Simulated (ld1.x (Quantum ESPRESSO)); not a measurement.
## Building the TM semilocal potential for Fr (PBEsol, scalar-relativistic).

Fr (Z = 87), norm-conserving Troullier–Martins (semilocal form), made with ld1.x (Quantum ESPRESSO) 7.5 (PBEsol, scalar-relativistic). Core [Rn], reference 7s1 7p0. Waves: 7p (bound, empty): rc 3.06 bohr; 6d channel at -0.1 Ry: rc 2.48 bohr; 7s (bound): rc 3.18 bohr. Local part: the s channel. Core correction: none.

- Cutoffs needed: 6 Ry and 8 Ry (the cutoffs (Ry, on a coarse ladder) from which the occupation-weighted sum of valence levels, in a spherical-Bessel basis at the reference potential, stays within 10 and 1 mRy of its value at 400 Ry) The cutoffs count occupied waves only; the empty 7p level needs over 300 Ry at the loose tolerance.
- Ghost test: no extra level below or beside the all-electron valence levels (p, d, s tested); the semilocal form is local in each channel, so this says nothing of the separable form that plane-wave codes build from it (spherical-Bessel basis up to 400 Ry, 20 bohr box)
- Configuration tests: 1 of 2 tests not solved or not reliable; not counted: 7s0 7p1 (solver errors, printed error -2.2 eV)

Run time: the run behind this needed 1.7 s (wall time) on one thread (processor not recorded).
